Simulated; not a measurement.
Reactions of `B[SiH2][SiH2]Cl`.

Isolated molecules relaxed with PBE0-D4/def2-TZVP; ΔE leaves out vibrations. CCSD(T)/CBS adds triple-zeta CCSD(T) − MP2 to the extrapolated MP2 energy (def2 sets, frozen cores). This one scheme is used for every species. DFT in def2-TZVPP. Each species was taken in one conformer, which may not be the lowest. Close contacts that the SMILES don't draw, and that count in the energies: Cl···B 2.28 Å in `B[SiH2][SiH2]Cl`; Cl···B 2.10 Å in `B[SiH2][SiH2][SiH2]Cl`.

```
                                                                              reaction  r2SCAN-D4 (eV)  HF/CBS(def2) (eV)  ωB97X-V (eV)  CCSD(T)/CBS(def2) (eV)
                     `B[SiH2][SiH2]Cl` + `CCO[SiH3]` → `CCO[SiH2]Cl` + `B[SiH2][SiH3]`           -0.31              -0.67         -0.33                   -0.33
                     `B[SiH2][SiH2]Cl` + `CO[SiH2]N` → `BN[SiH2]OC` + `[SiH3][SiH2]Cl`           -1.55              -2.10         -1.62                   -1.62
                                 `B[SiH2][SiH2]Cl` + `C=N` → `B[SiH2]N=C` + `[SiH3]Cl`           -0.24              -0.97         -0.34                   -0.32
                                  `B[SiH2][SiH2]Cl` + CH₃OH → `B[SiH2]OC` + `[SiH3]Cl`           -0.77              -1.58         -0.90                   -0.88
                        `B[SiH2][SiH2]Cl` + `[SiH3]Cl` → `B[SiH2][SiH2][SiH2]Cl` + HCl            0.55               1.04          0.63                    0.60
                 `B[SiH2][SiH2]Cl` + `O[SiH](S)Cl` → `BO[SiH](S)Cl` + `[SiH3][SiH2]Cl`           -1.51              -2.18         -1.60                   -1.59
                                     `B[SiH2][SiH2]Cl` + H–F → `B[SiH2]F` + `[SiH3]Cl`           -1.21              -2.12         -1.34                   -1.27
                                     `B[SiH2][SiH2]Cl` + H₂O → `B[SiH2]O` + `[SiH3]Cl`           -0.73              -1.55         -0.85                   -0.80
      `B[SiH2][SiH2]Cl` + `[OH][Al]([OH])[F]` → `B[O][Al]([OH])[F]` + `[SiH3][SiH2]Cl`           -1.61              -2.32         -1.69                   -1.66
`B[SiH2][SiH2]Cl` + `[SiH3]O[SiH2][SiH3]` → `B[SiH]([SiH3])O[SiH3]` + `[SiH3][SiH2]Cl`           -0.01              -0.43         -0.06                   -0.04
```

Largest T1 diagnostic: 0.014, for `B[SiH2][SiH3]`.

Wall-clock times of runs on species here (2 to 14 atoms): PBE0-D4/def2-TZVPP single point (24 runs), 0.15 to 6.5 s each on 2 to 4 threads; wB97X-V/def2-TZVPP single point (24 runs), 0.4 to 15 s each on 2 to 4 threads; PBE0-D4/def2-TZVP relaxation (24 runs), 0.65 s to 3.1 min each on 2 to 4 threads, plus one NVIDIA H100 GPU for one of the runs; PBE0-D4/def2-TZVP vibrational analysis (20 runs), 0.8 s to 5.1 min each on 2 to 4 threads. They ran on various AMD EPYC, Arm Neoverse and Intel Xeon processors (where recorded). Some hosts and some GPUs were shared, and the program was a development build.
